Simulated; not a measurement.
The gradient vanishes at this geometry of SiH6 (point group C2v).

```xyz
7

Si     0.0000    -0.4462     0.0000
H      0.0000     0.9576     0.9847
H      0.0000     0.9576    -0.9847
H      1.4753    -0.1918     0.0000
H      0.0000     1.3332     0.0000
H     -1.4753    -0.1918     0.0000
H      0.0000    -1.9767     0.0000
```
Charge 0, spin multiplicity 1.

**Question.** Is this stationary point a minimum or a saddle point for PBE-D3(BJ)/def2-TZVP, restricted? Give the evidence from the Hessian.

**Answer.** First-order saddle, 1496i cm⁻¹. Modes (cm⁻¹): 1496i, 570, 800, 871, 940, 974, 1157, 1184, 1317, 1616, 1668, 1872 (the lowest ones). The lowest imaginary mode moves mainly H5, H2, H3, H4, H6. Stepping along it and relaxing lowers the energy by 63.2 kcal/mol: it ends as a complex of H4Si + H2 (closest contact H3···H5 3.1 Å), SMILES [H][H].[SiH4], and the point group is then Cs (not proven a minimum (small imaginary modes left: 14i cm⁻¹)). The finite-difference Hessian keeps the D3 coordination weights fixed. At the end point: Distances between the pieces and their soft modes are only loosely converged.
